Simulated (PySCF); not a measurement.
SiAsH5

The system: SiAsH5, a small molecule; neutral, singlet. The structure, one conformer, was relaxed in the gas phase by PBE0-D3(BJ)/def2-SVP. No frequency run checks that it is a minimum.

SMILES: [SiH3][AsH2]

```xyz
7

Si   -0.719   -0.470    0.092
As    1.217    0.469   -0.911
H    -0.587   -1.957    0.056
H    -0.924   -0.033    1.505
H    -1.908   -0.070   -0.721
H     2.069    0.156    0.316
H     0.878    1.864   -0.394
```
(Å; atoms numbered from 1)

Shieldings: GIAO PBE0/pcSseg-2. Shifts are against computed references at the same level: H TMS (σ 31.24 ppm), Si TMS (σ 341.3 ppm). Core levels by delta-SCF with SCAN, pcX-2 on the ionised atom and pcseg-1 elsewhere, spin-free X2C (2p3/2 is the spin-free 2p value less a third of a first-order spin-orbit splitting); from the vacuum level, for chosen atoms.

(1) Give the shieldings and core levels atom by atom.

(2) By CAM-B3LYP/def2-SVPD (TDDFT singlets, Tamm-Dancoff triplets, ionisation by delta-SCF), where does absorption start, and what does vertical ionisation take?

Results:

(1) 
```
   atoms   bonded to  σ (ppm)  δ (ppm)  core level (eV)
     Si1  1 As + 3 H    420.9    -79.6     2p3/2 106.82
     As2  1 Si + 2 H   1966.6        -                -
H3 H4 H5        1 Si    27.12     4.13                -
   H6 H7        1 As    29.26     1.99                -
```

Values are those of this one static structure, with the three H of a rotating XH3 group averaged; atoms that internal rotation interchanges would show their mean in an NMR spectrum.

(2) The lowest singlet lies at 6.43 eV (f 0.046), the strongest of the first 6 at 6.76 eV (f 0.295), the lowest triplet at 5.50 eV; vertical ionisation takes 9.77 eV.

Shieldings and excitations lack spin-orbit coupling, which matters at and next to atoms heavier than Zn.

The 3 runs behind this took 16 s in all, one thread each of AMD EPYC 9R45 96-Core on a shared host, launched as `OMP_NUM_THREADS=1 python cluster_run.py task.json out`.
